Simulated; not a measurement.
Results of a calculation; reference values are marked as such.
All-electron atom: the uranium ion U11+ in [Hg] 6p1. Level of theory: Dirac Kohn-Sham, PBE, spin-unpolarised, spherical densities, finite nucleus; open shells fill j = l - 1/2 first; Fermi nuclear charge, rms radius 5.8571 fm (a radial shooting solver on a logarithmic mesh with Libxc functionals).

Spin-orbit splittings of the eigenvalues, e(l+1/2) - e(l-1/2), with zeta = 2 splitting/(2l+1) and mean radii in bohr:

| shell | occ. | splitting (eV) | zeta (eV) | <r> j=l-1/2 | <r> j=l+1/2 |
|---|---|---|---|---|---|
| 2p | 6 | 3827 | 2551 | 0.04577 | 0.05599 |
| 3p | 6 | 881.7 | 587.8 | 0.1382 | 0.1566 |
| 3d | 10 | 178.9 | 71.58 | 0.1351 | 0.1405 |
| 4p | 6 | 230.1 | 153.4 | 0.3182 | 0.3546 |
| 4d | 10 | 42.38 | 16.95 | 0.3513 | 0.3622 |
| 4f | 14 | 11.06 | 3.161 | 0.3513 | 0.3567 |
| 5p | 6 | 55.53 | 37.02 | 0.6896 | 0.7642 |
| 5d | 10 | 8.619 | 3.447 | 0.8426 | 0.8664 |
| 6p | 1 | 14.60 | 9.734 | 1.407 | 1.531 |

The calculation behind this needed 0.19 s on one thread (processor not recorded).
